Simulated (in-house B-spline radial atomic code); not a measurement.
Configurations of neutral actinium, with energies counted from [Rn] (6d3/2)1 7s2. Method: Dirac-Hartree-Fock, average of each configuration as written, Fermi nucleus of rms radius 5.66974 fm. Calculated with an all-electron radial atomic-structure program (B-spline basis). Energies include first-order Breit, QED and recoil terms.

Occupations are held fixed; configurations that lie above the ionisation limit could autoionise.

```json
{"configuration": "[Rn] 7s2 (8d3/2)1", "E - E(ref) (eV)": "3.6498", "highest orbital": "8d3/2", "its <r> (bohr)": "24.86"}
{"configuration": "[Rn] 7s2 10s1", "E - E(ref) (eV)": "3.7779", "highest orbital": "10s1/2", "its <r> (bohr)": "33.52"}
{"configuration": "[Rn] 7s2 (10p1/2)1", "E - E(ref) (eV)": "3.8811", "highest orbital": "10p1/2", "its <r> (bohr)": "39.34"}
{"configuration": "[Xe] 4f14 5d10 6s2 (6p1/2)2 (6p3/2)3 (6d3/2)1 7s2 8s1", "E - E(ref) (eV)": "19.988", "highest orbital": "8s1/2", "its <r> (bohr)": "10.93"}
```

**Question.** Order these further configurations by energy, lowest first.
A. [Xe] 4f14 (5d3/2)4 (5d5/2)5 6s2 6p6 (6d3/2)1 7s2 (9f5/2)1
B. [Xe] 4f14 5d10 6s2 (6p1/2)2 (6p3/2)3 (6d5/2)1 7s2 (7d3/2)1
C. [Xe] 4f14 5d10 6s2 (6p1/2)1 (6p3/2)4 (6d3/2)1 7s2 (7g7/2)1
D. [Rn] (6d5/2)1 7s2

**Answer.** D (0.18746 eV), B (21.253 eV), C (29.152 eV), A (84.974 eV).

Time and hardware: 9 timed runs behind this took 1.7 to 8.7 s of wall time each (median 5.2 s), on one thread (processor not recorded).
